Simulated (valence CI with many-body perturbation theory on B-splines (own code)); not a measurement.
**Sensitivity of CI+MBPT for Pa⁸⁶⁺**

Computed by configuration interaction combined with many-body perturbation theory (CI+MBPT): three valence electrons over a frozen Dirac-Fock core [He], radial functions for each j: 6 s, 6 p, 5 d, 3 f, 1 g, with the one-electron correlation potential Σ1 (screened to all orders), the two-electron term Σ2, the three-electron term Σ3, Breit, model QED; selected single and double excitations, second order for the rest, scaled by the run's own slope (own B-spline code, finite nucleus).

The last digits are not significant, and no measured levels were compared; by estimate large intervals hold to a few tenths of a per cent, small ones and those within an open d or f shell to about a per cent.

The reference run has the lowest level (2s^2 2p1/2) J=1/2 and an ionisation energy of 30788.3 eV. Its largest variational space holds 3173 state functions.

Levels are named by their leading jj configuration (3d3/2^4 stands for four electrons in 3d with j = 3/2), which in mixed levels can hold well under half, so a name can repeat and another be missing. Letters in brackets count levels of one name in rising energy.

Changed runs:
A. selection threshold (hartree) 2e-08 → 2e-07
B. core polarisation of operators on → off
C. QED terms on → off
D. scale of Σ1 1 → -1 (bad on purpose)

Excitation energies of the reference run in Ry, and shifts in cm⁻¹:

```csv
Level,Reference,A,B,C,D
(2s 2p1/2^2) J=1/2,29.20,0,0,+312352,+8226
(2s^2 2p3/2) J=3/2,284.72,0,0,-14590,-6794
(2s 2p1/2 2p3/2) J=3/2 [a],305.48,0,0,+293076,+1333
(2s 2p1/2 2p3/2) J=5/2,308.65,0,0,+293013,+1348
(2s 2p1/2 2p3/2) J=3/2 [b],316.22,0,0,+293776,+1337
(2s 2p1/2 2p3/2) J=1/2,316.23,0,0,+293852,+1343
(2p1/2^2 2p3/2) J=3/2,346.05,0,0,+600597,+9402
(2s 2p3/2^2) J=5/2,591.54,0,0,+273860,-5612
(2s 2p3/2^2) J=1/2,602.35,0,0,+274520,-5635
(2s 2p3/2^2) J=3/2,602.40,0,0,+274831,-5618
(2p1/2 2p3/2^2) J=3/2,625.70,0,0,+588063,+2671
(2p1/2 2p3/2^2) J=5/2,627.22,0,0,+588008,+2675
Ionisation energy (eV),30788.3,0,0,+5.3,-1.5
```

No effect on these energies: A, B.

Run times: 5 timed runs behind this took 3.5 to 3.9 s of wall time each (median 3.5 s), on one thread of Arm Neoverse V2. The hosts were shared with other jobs.
